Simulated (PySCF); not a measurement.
PySCF input for C₃H₆O₂Si, SMILES C=C=C[SiH](O)O, ωB97X/def2-TZVP. Geometry optimised at PBE0-D3(BJ)/def2-SVP. The structure was generated by enumeration, and PubChem lists no compound with its InChIKey, so it may never have been made. Other conformers were not sampled.

```python
import numpy as np
from pyscf import gto, scf, dft, lo
from pyscf.data import radii
from pyscf.prop.polarizability import rks as pol

mol = gto.M(
    atom='''
    C     2.53752548    0.94115700   -0.88686471
    C     1.32977079    0.47772184   -1.09226712
    C     0.11010974    0.02037134   -1.22256891
    Si   -0.98526182   -0.06428216    0.28147684
    O    -1.38509655   -1.66912492    0.43918518
    O    -0.17410086    0.54777587    1.59024522
    H     2.75888431    2.00759707   -0.99672819
    H     3.36307467    0.27042907   -0.62760346
    H    -0.23465593   -0.32762069   -2.20516880
    H    -2.22060380    0.75488939    0.16455835
    H    -2.04299163   -1.87828980    1.10901868
    H     0.77910111    0.40823653    1.59000908
    ''',
    basis='def2-TZVP',
    charge=0,
    spin=0,
    max_memory=1600,
    verbose=4,
)
mf = dft.RKS(mol, xc='wb97x').density_fit(auxbasis='def2-universal-jkfit')
mf.grids.level = 3
mf.conv_tol = 1e-10
mf.max_cycle = 100
mf.kernel()
mf.analyze()

# [left out here: the lines that compute and print the populations, bond orders and multipoles]
```

Log of the run:

```
PySCF version 2.14.0

[INPUT] verbose = 4
[INPUT] num. atoms = 12
[INPUT] num. electrons = 54
[INPUT] charge = 0
[INPUT] spin (= nelec alpha-beta = 2S) = 0
[INPUT] symmetry False subgroup None
[INPUT] Mole.unit = angstrom
[INPUT] Symbol           X                Y                Z      unit          X                Y                Z       unit  Magmom
[INPUT]  1 C      2.537525480000   0.941157000000  -0.886864710000 AA    4.795228191305   1.778528970217  -1.675931411442 Bohr   0.0
[INPUT]  2 C      1.329770790000   0.477721840000  -1.092267120000 AA    2.512902601547   0.902763441323  -2.064085711667 Bohr   0.0
[INPUT]  3 C      0.110109740000   0.020371340000  -1.222568910000 AA    0.208077252247   0.038496253390  -2.310320408308 Bohr   0.0
[INPUT]  4 Si    -0.985261820000  -0.064282160000   0.281476840000 AA   -1.861875000791  -0.121475677095   0.531914138008 Bohr   0.0
[INPUT]  5 O     -1.385096550000  -1.669124920000   0.439185180000 AA   -2.617453135580  -3.154188966487   0.829939708168 Bohr   0.0
[INPUT]  6 O     -0.174100860000   0.547775870000   1.590245220000 AA   -0.329002943451   1.035146371945   3.005127936699 Bohr   0.0
[INPUT]  7 H      2.758884310000   2.007597070000  -0.996728190000 AA    5.213535755260   3.793808630779  -1.883543299733 Bohr   0.0
[INPUT]  8 H      3.363074670000   0.270429070000  -0.627603460000 AA    6.355290062762   0.511036878421  -1.185998654229 Bohr   0.0
[INPUT]  9 H     -0.234655930000  -0.327620690000  -2.205168800000 AA   -0.443435441205  -0.619113376841  -4.167165090436 Bohr   0.0
[INPUT] 10 H     -2.220603800000   0.754889390000   0.164558350000 AA   -4.196333013168   1.426534201440   0.310970213010 Bohr   0.0
[INPUT] 11 H     -2.042991630000  -1.878289800000   1.109018680000 AA   -3.860694655479  -3.549453304564   2.095741572227 Bohr   0.0
[INPUT] 12 H      0.779101110000   0.408236530000   1.590009080000 AA    1.472287721245   0.771455235743   3.004681696772 Bohr   0.0

nuclear repulsion = 281.321691323542
number of shells = 92
number of NR pGTOs = 341
number of NR cGTOs = 228
basis = def2-TZVP
ecp = {}


[settings echo left out]
init E= -558.58041097451
  HOMO = -0.279904950650014  LUMO = -0.0313535806689774  gap/eV = 6.76343
cycle= 1 E= -557.79949068826  delta_E= 0.781  |g|= 0.937  |ddm|=  2.7
  HOMO = -0.277944899638443  LUMO = 0.0586042058991904  gap/eV = 9.15797
cycle= 2 E= -557.796295088606  delta_E= 0.0032  |g|= 1.01  |ddm|= 1.19
  HOMO = -0.366115407502624  LUMO = 0.0616481228172631  gap/eV = 11.64004
cycle= 3 E= -557.961551471966  delta_E= -0.165  |g|= 0.0525  |ddm|= 0.621
  HOMO = -0.37030843428096  LUMO = 0.0595908036398498  gap/eV = 11.69815
cycle= 4 E= -557.962340550041  delta_E= -0.000789  |g|= 0.0195  |ddm|= 0.0783
  HOMO = -0.367883872002802  LUMO = 0.0631007369371625  gap/eV = 11.72769
cycle= 5 E= -557.962452280334  delta_E= -0.000112  |g|= 0.00802  |ddm|= 0.0286
  HOMO = -0.367870047149481  LUMO = 0.0625966873029103  gap/eV = 11.71360
cycle= 6 E= -557.962470648081  delta_E= -1.84e-05  |g|= 0.0023  |ddm|= 0.00895
  HOMO = -0.368263748355751  LUMO = 0.0625386379182134  gap/eV = 11.72273
cycle= 7 E= -557.962473003132  delta_E= -2.36e-06  |g|= 0.000831  |ddm|= 0.0034
  HOMO = -0.368124646147107  LUMO = 0.0626228345150454  gap/eV = 11.72124
cycle= 8 E= -557.962473438564  delta_E= -4.35e-07  |g|= 0.000218  |ddm|= 0.00158
  HOMO = -0.368145721734466  LUMO = 0.0626130432425967  gap/eV = 11.72154
cycle= 9 E= -557.962473483739  delta_E= -4.52e-08  |g|= 8.79e-05  |ddm|= 0.000594
  HOMO = -0.368141270264058  LUMO = 0.0626188828067703  gap/eV = 11.72158
cycle= 10 E= -557.962473486254  delta_E= -2.52e-09  |g|= 3.1e-05  |ddm|= 0.000119
  HOMO = -0.368140531450631  LUMO = 0.0626174729723728  gap/eV = 11.72152
cycle= 11 E= -557.962473486647  delta_E= -3.93e-10  |g|= 1.23e-05  |ddm|= 5.63e-05
  HOMO = -0.368140399834218  LUMO = 0.0626175878339823  gap/eV = 11.72152
cycle= 12 E= -557.962473486693  delta_E= -4.64e-11  |g|= 5.33e-06  |ddm|= 1.44e-05
  HOMO = -0.368140264900199  LUMO = 0.0626178239948857  gap/eV = 11.72152
Extra cycle  E= -557.962473486706  delta_E= -1.25e-11  |g|= 4.81e-06  |ddm|= 1.02e-05
converged SCF energy = -557.962473486706
**** SCF Summaries ****
Total Energy =                        -557.962473486705903
Nuclear Repulsion Energy =             281.321691323541870
One-electron Energy =                -1325.594593280920662
Two-electron Energy =                  486.310428470672832
Two-electron Coulomb Energy =          542.932123947563582
DFT Exchange-Correlation Energy =      -56.621695476890750
HOMO-LUMO gap [eV] =                    11.721524638161620
**** MO energy ****
MO #1   energy= -66.1465108929759  occ= 2
MO #2   energy= -19.1958616776881  occ= 2
MO #3   energy= -19.1935033257699  occ= 2
MO #4   energy= -10.3014104412071  occ= 2
MO #5   energy= -10.2719387027849  occ= 2
MO #6   energy= -10.2631316741522  occ= 2
MO #7   energy= -5.4013354198503   occ= 2
MO #8   energy= -3.75797342314869  occ= 2
[...]
pop of  2 C 5s            0.00031
pop of  2 C 2px           1.11658
pop of  2 C 2py           1.07900
pop of  2 C 2pz           1.18218
pop of  2 C 3px           0.00425
pop of  2 C 3py           0.00375
pop of  2 C 3pz           0.00210
pop of  2 C 4px           0.00193
pop of  2 C 4py           0.00048
pop of  2 C 4pz           0.00164
pop of  2 C 3dxy          0.00150
pop of  2 C 3dyz          0.00059
pop of  2 C 3dz^2         0.00181
pop of  2 C 3dxz          0.00144
pop of  2 C 3dx2-y2       0.00190
pop of  2 C 4dxy          0.00026
pop of  2 C 4dyz          0.00023
pop of  2 C 4dz^2         0.00046
pop of  2 C 4dxz          0.00039
pop of  2 C 4dx2-y2       0.00023
pop of  2 C 4f-3          0.00044
pop of  2 C 4f-2          0.00026
pop of  2 C 4f-1          0.00038
pop of  2 C 4f+0          0.00024
pop of  2 C 4f+1          0.00072
pop of  2 C 4f+2          0.00055
pop of  2 C 4f+3          0.00032
pop of  3 Si 1s           1.99999
pop of  3 Si 2s           1.99969
pop of  3 Si 3s           0.87696
pop of  3 Si 4s           0.00520
pop of  3 Si 5s           0.00037
pop of  3 Si 2px          1.99987
pop of  3 Si 2py          1.99987
pop of  3 Si 2pz          1.99987
pop of  3 Si 3px          0.69311
pop of  3 Si 3py          0.53591
pop of  3 Si 3pz          0.54499
pop of  3 Si 4px          0.00929
pop of  3 Si 4py          0.01174
pop of  3 Si 4pz          0.01119
pop of  3 Si 5px          0.00105
pop of  3 Si 5py          0.00228
pop of  3 Si 5pz          0.00211
pop of  3 Si 6px          0.00010
pop of  3 Si 6py          0.00019
pop of  3 Si 6pz          0.00017
pop of  3 Si 3dxy         0.01708
pop of  3 Si 3dyz         0.01127
pop of  3 Si 3dz^2        0.01104
pop of  3 Si 3dxz         0.00965
pop of  3 Si 3dx2-y2      0.01093
pop of  3 Si 4dxy         0.00327
pop of  3 Si 4dyz         0.00224
pop of  3 Si 4dz^2        0.00348
pop of  3 Si 4dxz         0.00253
pop of  3 Si 4dx2-y2      0.00223
pop of  3 Si 4f-3         0.00076
pop of  3 Si 4f-2         0.00109
pop of  3 Si 4f-1         0.00046
pop of  3 Si 4f+0         0.00072
pop of  3 Si 4f+1         0.00099
pop of  3 Si 4f+2         0.00050
pop of  3 Si 4f+3         0.00089
pop of  4 O 1s            1.99996
pop of  4 O 2s            1.63397
pop of  4 O 3s            0.00328
pop of  4 O 4s            0.00123
pop of  4 O 5s            0.00012
pop of  4 O 2px           1.69692
pop of  4 O 2py           1.69985
pop of  4 O 2pz           1.69479
pop of  4 O 3px           0.00533
pop of  4 O 3py           0.00435
pop of  4 O 3pz           0.00406
pop of  4 O 4px           0.00045
pop of  4 O 4py           0.00191
pop of  4 O 4pz           0.00041
pop of  4 O 3dxy          0.00177
pop of  4 O 3dyz          0.00181
pop of  4 O 3dz^2         0.00192
pop of  4 O 3dxz          0.00352
pop of  4 O 3dx2-y2       0.00376
pop of  4 O 4dxy          0.00026
pop of  4 O 4dyz          0.00025
pop of  4 O 4dz^2         0.00019
pop of  4 O 4dxz          0.00021
pop of  4 O 4dx2-y2       0.00049
pop of  4 O 4f-3          0.00018
pop of  4 O 4f-2          0.00018
pop of  4 O 4f-1          0.00012
pop of  4 O 4f+0          0.00008
pop of  4 O 4f+1          0.00027
pop of  4 O 4f+2          0.00022
pop of  4 O 4f+3          0.00014
pop of  5 O 1s            1.99996
pop of  5 O 2s            1.62857
pop of  5 O 3s            0.00288
pop of  5 O 4s            0.00117
pop of  5 O 5s            0.00011
pop of  5 O 2px           1.45433
pop of  5 O 2py           1.85483
pop of  5 O 2pz           1.78543
pop of  5 O 3px           0.00379
pop of  5 O 3py           0.00512
pop of  5 O 3pz           0.00489
pop of  5 O 4px           0.00080
pop of  5 O 4py           0.00064
pop of  5 O 4pz           0.00130
pop of  5 O 3dxy          0.00133
pop of  5 O 3dyz          0.00329
pop of  5 O 3dz^2         0.00350
pop of  5 O 3dxz          0.00216
pop of  5 O 3dx2-y2       0.00256
pop of  5 O 4dxy          0.00013
pop of  5 O 4dyz          0.00045
pop of  5 O 4dz^2         0.00039
pop of  5 O 4dxz          0.00031
pop of  5 O 4dx2-y2       0.00014
pop of  5 O 4f-3          0.00016
pop of  5 O 4f-2          0.00011
pop of  5 O 4f-1          0.00009
pop of  5 O 4f+0          0.00004
pop of  5 O 4f+1          0.00031
pop of  5 O 4f+2          0.00013
pop of  5 O 4f+3          0.00034
pop of  6 H 1s            0.84511
pop of  6 H 2s            0.00553
pop of  6 H 3s            0.00260
pop of  6 H 2px           0.00010
pop of  6 H 2py           0.00080
pop of  6 H 2pz           0.00019
pop of  7 H 1s            0.84729
pop of  7 H 2s            0.00541
pop of  7 H 3s            0.00257
pop of  7 H 2px           0.00054
pop of  7 H 2py           0.00034
pop of  7 H 2pz           0.00024
pop of  8 H 1s            0.83813
pop of  8 H 2s            0.00508
pop of  8 H 3s            0.00260
pop of  8 H 2px           0.00013
pop of  8 H 2py           0.00020
pop of  8 H 2pz           0.00064
pop of  9 H 1s            1.13429
pop of  9 H 2s            0.00311
pop of  9 H 3s            0.00129
pop of  9 H 2px           0.00379
pop of  9 H 2py           0.00175
pop of  9 H 2pz           0.00017
pop of  10 H 1s           0.63189
pop of  10 H 2s           0.00728
pop of  10 H 3s           0.00610
pop of  10 H 2px          0.00123
pop of  10 H 2py          0.00128
pop of  10 H 2pz          0.00120
pop of  11 H 1s           0.63351
pop of  11 H 2s           0.00708
pop of  11 H 3s           0.00606
pop of  11 H 2px          0.00082
pop of  11 H 2py          0.00159
pop of  11 H 2pz          0.00139
 [note: PySCF takes these on meta-Lowdin orbitals]
 ** Mulliken atomic charges  **
charge of    0C =     -0.33317
charge of    1C =      0.07978
charge of    2C =     -0.45097
charge of    3Si =      1.22696
charge of    4O =     -0.76200
charge of    5O =     -0.75927
charge of    6H =      0.14566
charge of    7H =      0.14361
charge of    8H =      0.15322
charge of    9H =     -0.14440
charge of   10H =      0.35102
charge of   11H =      0.34954
Dipole moment(X, Y, Z, Debye):  0.59130, -0.11570, -0.06660
Mulliken charges [-0.2698 -0.1322 -0.25    0.6543 -0.5353 -0.5384  0.1595  0.161   0.1558
 -0.0665  0.3292  0.3323] spin [0. 0. 0. 0. 0. 0. 0. 0. 0. 0. 0. 0.]
lowdin charges [-0.2251 -0.1003 -0.2481  0.0542 -0.1215 -0.1147  0.1419  0.1409  0.1592
 -0.0428  0.1768  0.1796] spin [0. 0. 0. 0. 0. 0. 0. 0. 0. 0. 0. 0.]
meta_lowdin charges [-0.3332  0.0798 -0.451   1.227  -0.762  -0.7593  0.1457  0.1436  0.1532
 -0.1444  0.351   0.3495] spin [0. 0. 0. 0. 0. 0. 0. 0. 0. 0. 0. 0.]
IAO charges [-0.3929  0.0847 -0.5371  1.3803 -0.8101 -0.8082  0.1744  0.1722  0.1827
 -0.1834  0.3696  0.3677] spin [0. 0. 0. 0. 0. 0. 0. 0. 0. 0. 0. 0.]
bond order C1-C2: Mayer 1.882, Wiberg (Lowdin) 2.164
bond order C1-C3: Mayer 0.010, Wiberg (Lowdin) 0.313
bond order C2-C3: Mayer 1.881, Wiberg (Lowdin) 2.089
bond order C2-Si4: Mayer 0.069, Wiberg (Lowdin) 0.280
bond order C3-Si4: Mayer 0.911, Wiberg (Lowdin) 1.042
bond order Si4-O5: Mayer 1.195, Wiberg (Lowdin) 1.658
bond order Si4-O6: Mayer 1.194, Wiberg (Lowdin) 1.657
bond order C1-H7: Mayer 0.946, Wiberg (Lowdin) 0.870
bond order C2-H7: Mayer -0.003, Wiberg (Lowdin) 0.130
bond order C1-H8: Mayer 0.943, Wiberg (Lowdin) 0.870
bond order C2-H8: Mayer -0.003, Wiberg (Lowdin) 0.130
bond order C2-H9: Mayer 0.014, Wiberg (Lowdin) 0.129
bond order C3-H9: Mayer 0.914, Wiberg (Lowdin) 0.816
bond order Si4-H10: Mayer 0.958, Wiberg (Lowdin) 0.903
bond order Si4-H11: Mayer 0.029, Wiberg (Lowdin) 0.109
bond order O5-H11: Mayer 0.879, Wiberg (Lowdin) 1.022
bond order Si4-H12: Mayer 0.030, Wiberg (Lowdin) 0.108
bond order O6-H12: Mayer 0.871, Wiberg (Lowdin) 1.012
dipole / D [ 0.5913 -0.1157 -0.0666] traceless quadrupole (Buckingham) / D A [[ 8.6163  5.2315 -0.192 ]
 [ 5.2315 -5.5919 -4.8914]
 [-0.192  -4.8914 -3.0244]]
ESP charges [-0.6844  0.2853 -0.544   0.8788 -0.6997 -0.713   0.2563  0.2622  0.234
 -0.139   0.4285  0.4351]
Isotropic polarizability 67.1758869457
Polarizability anisotropy 36.7098582862
 [note: PySCF takes this from the diagonal elements only; the off-diagonal ones are not small in these axes (xy = 14.65 bohr^3), so the true, rotation-invariant anisotropy is larger]
```

The run converged.
